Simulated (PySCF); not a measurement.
Screening by computed properties: pick the candidate that meets the target.

Each SMILES stands for a single optimised conformer of the isolated species, non-relativistic unless stated; the electronic structure was computed with PySCF and density fitting.

Dipoles, sizes and rotational constants follow the conformer. The torsions of the flexible species, by atom-mapped SMILES:
- `[CH2:1]=[CH:2][c:3]1[cH:4][n:5][c:6]([CH2:7][CH2:8][SiH3:9])[o:10]1`: C1–C2–C3–C4 178°, N5–C6–C7–C8 -118°, C6–C7–C8–Si9 -58°
- `[CH3:1][C:2](=[O:3])[CH2:4][P:5]([C:6]#[C:7][PH2:8])[CH2:9][PH2:10]`: C1–C2–C4–P5 102°, C2–C4–P5–C6 -38°, C4–P5–C9–P10 -170°, H–P10–C9–P5 53°, H–P10–C9–P5 -39°
- `[F:1][C:2]([F:3])([F:4])[CH2:5][CH:6]=[C:7]1[CH:8]=[CH:9][CH:10]=[CH:11]1`: F1–C2–C5–C6 61°, C2–C5–C6–C7 -120°
- `[CH3:1][c:2]1[cH:3][cH:4][c:5]([C:6]([F:7])([F:8])[F:9])[cH:10][cH:11]1`: C4–C5–C6–F7 -151°
- `[CH2:1]=[C:2]([C:3]#[C:4][SiH2:5][CH3:6])[NH:7][C:8]([CH3:9])=[O:10]`: C1–C2–N7–C8 0°, C2–N7–C8–C9 180°

(1) Wanted: HOMO–LUMO gap above 6.4 eV (PBE0/pcSseg-1) and dipole moment above 3 D (PBE0/pcSseg-1), at GFN2-xTB geometries. Which candidate meets both?
A. `[SiH3]CCc1ncc(C=C)o1`
B. `[SiH2]1C=C([C@@H]1C)C#C/C=N/C`
C. `FC(F)(CC=C1C=CC=C1)F`
D. `C(P)#CP(CC(=O)C)CP`
E. `C=C(C#C[SiH2]C)NC(C)=O`
F. `CC1=CC=C(C(F)(F)F)C=C1`

(2) Wanted: smallest rotational constant above 0.6 GHz (GFN2-xTB) and HOMO energy above -6.5 eV (PBE0/pcSseg-1), at GFN2-xTB geometries. Which candidate meets both?
A. `C1=CC=CC1=CCC(F)(F)F`
B. `FC(F)(F)c1ccc(C)cc1`
C. `C=CC1=CN=C(CC[SiH3])O1`
D. `CC(=O)CP(C#CP)CP`

Results:

(1) F. Computed values:
```csv
species,HOMO–LUMO gap,dipole moment
FC(F)(CC=C1C=CC=C1)F,4.42 eV,1.88 D
[SiH2]1C=C([C@@H]1C)C#C/C=N/C,4.95 eV,0.98 D
[SiH3]CCc1ncc(C=C)o1,5.33 eV,0.75 D
C=C(C#C[SiH2]C)NC(C)=O,5.63 eV,3.31 D
C(P)#CP(CC(=O)C)CP,6.05 eV,2.48 D
CC1=CC=C(C(F)(F)F)C=C1,6.74 eV,3.54 D
```

(2) C. Computed values:
| species | smallest rotational constant | HOMO energy |
| --- | --- | --- |
| CC(=O)CP(C#CP)CP | 0.413 GHz | -6.86 eV |
| C1=CC=CC1=CCC(F)(F)F | 0.493 GHz | -6.60 eV |
| FC(F)(F)c1ccc(C)cc1 | 0.568 GHz | -7.60 eV |
| C=CC1=CN=C(CC[SiH3])O1 | 0.625 GHz | -6.46 eV |

Time and hardware: 6 timed runs behind this (PBE0/pcSseg-1 NMR shielding; inputs of 18 to 21 atoms) needed 40 s to 2.3 min of wall time each (median 78 s), on one thread of various Arm Neoverse and Intel Xeon processors. The hosts were shared, so the times are rough.
